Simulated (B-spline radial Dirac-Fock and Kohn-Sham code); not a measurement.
The M4-N45N45 Auger spectrum of Md²⁺

System: Md²⁺, [Rn] 5f13, inside a Watson sphere of charge -2 and radius 3 Å (a model of the Madelung potential; inside it an electron's potential energy is raised by 9.6 eV).

The run's input, task.json:

```json
{"items": [{
  "Z": 101,
  "q": 2,
  "cfg": [[1, 0, 2], [2, 0, 2], [2, 1, 6], [3, 0, 2], [3, 1, 6], [3, 2, 10], [4, 0, 2], [4, 1, 6], [4, 2, 10], [4, 3, 14], [5, 0, 2], [5, 1, 6], [5, 2, 10], [5, 3, 13], [6, 0, 2], [6, 1, 6]],
  "A": 258,
  "rrms": 5.8921,
  "watson": [-2, 3.0],
  "do": ["binding", "quiet", "double"]
}]}
```

Run with: `python xray_run.py task.json out`

Level of theory: ΔSCF Dirac-Fock with Breit, self-energy and vacuum polarisation, finite nucleus, configuration average; a radial B-spline solver. The two-hole levels come from diagonalising the Coulomb interaction among the jj configurations; intensities are independent-particle Coulomb rates. Kinetic energies are from the vacuum level. No correlation. Open outer shells are spectators and are not coupled to the holes.

```
kinetic energy (eV)  J  leading jj holes (weight)  leading LS term (weight)  intensity (%)
             2610.8  0                N4N4 (1.00)                ³P0 (0.54)            8.5
             2624.4  2                N4N4 (1.00)                ³F2 (0.63)           25.8
             2689.1  4                N4N5 (1.00)                ¹G4 (0.84)           28.7
             2690.0  1                N4N5 (1.00)                ³P1 (1.00)            8.9
             2692.3  2                N4N5 (1.00)                ³P2 (0.51)           13.3
             2697.7  3                N4N5 (1.00)                ³F3 (1.00)           14.3
             2750.5  0                N5N5 (1.00)                ¹S0 (0.54)            0.1
             2761.9  2                N5N5 (1.00)                ¹D2 (0.49)            0.4
             2766.7  4                N5N5 (1.00)                ³F4 (0.84)            0.2
```

The strongest line, by its leading LS label ¹G4, lies at 2689.1 eV. The mean weight of the leading component is 1.00 in jj and 0.71 in LS coupling, so jj labels describe these levels better.

Values without a named source are computed, but for edge energies of neutral atoms, which are taken from tables.
